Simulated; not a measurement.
BeMe(vinyl) (C₃H₆Be). Total charge 0; triplet. Geometry PBE0-D4/def2-TZVP, that of the neutral singlet; atoms count from 1.

```xyz
10

Be    0.349   -0.126    0.361
C     1.611   -1.219    0.533
H     2.346   -1.130   -0.274
H     1.261   -2.257    0.533
H     2.154   -1.068    1.473
C    -0.913    0.962    0.178
C    -1.656    1.037   -0.931
H    -1.188    1.668    0.965
H    -1.488    0.391   -1.790
H    -2.476    1.743   -1.048
```

At PBE0-D4/def2-TZVP a singlet of charge 0 lies 3.95 eV below the triplet at the same geometry.

Q: Estimate the Mulliken populations from the PBE0/def2-TZVP orbitals of the program.

A: 
```
atom  charge (e)  spin (α − β)
 Be1        0.21          0.16
  C2       -0.52         -0.01
  H3        0.12          0.00
  H4        0.12          0.00
  H5        0.12          0.00
  C6       -0.14          0.93
  C7       -0.30          1.05
  H8        0.12         -0.04
  H9        0.13         -0.05
 H10        0.13         -0.05
```
Mulliken values depend strongly on the basis.

Q: Where does the spin sit?

A: Summed by element: Be 0.16, C 1.97, H -0.14, of 2 unpaired in all. Largest on single atoms: C7 1.05, C6 0.93, Be1 0.16.

Q: And the Mayer bond orders between heavy atoms (over 0.3)?

A: Be1–C2 0.99 (1.68 Å); Be1–C6 1.23 (1.68 Å); C6–C7 1.02 (1.34 Å).
